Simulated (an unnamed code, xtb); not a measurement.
System: C2H6AlCl, net charge 0, singlet state. SMILES: [CH3][Al]([CH3])[Cl]

Atoms: Al1, C2, H3, H4, H5, C6, H7, H8, H9, Cl10. Bonds: Al1-C2, Al1-C6, Al1-Cl10, C2-H3, C2-H4, C2-H5, C6-H7, C6-H8, C6-H9.

Optimised bond lengths (Å) and angles (degrees) at several levels: GFN1-xTB with xtb; GFN2-xTB with xtb; B3LYP-D3(BJ)/def2-TZVP with the unnamed code.

```
coordinate   GFN1-xTB  GFN2-xTB  B3LYP-D3(BJ)/def2-TZVP
-----------  --------  --------  ----------------------
Al1-C2          1.981     1.994                   1.946
Al1-Cl10        2.120     2.039                   2.123
C2-H3           1.094     1.092                   1.092
C2-H4           1.097     1.095                   1.094
C6-H8           1.096     1.095                   1.093
C2-Al1-C6       130.4     125.3                   127.1
C2-Al1-Cl10     114.8     117.5                   116.5
```
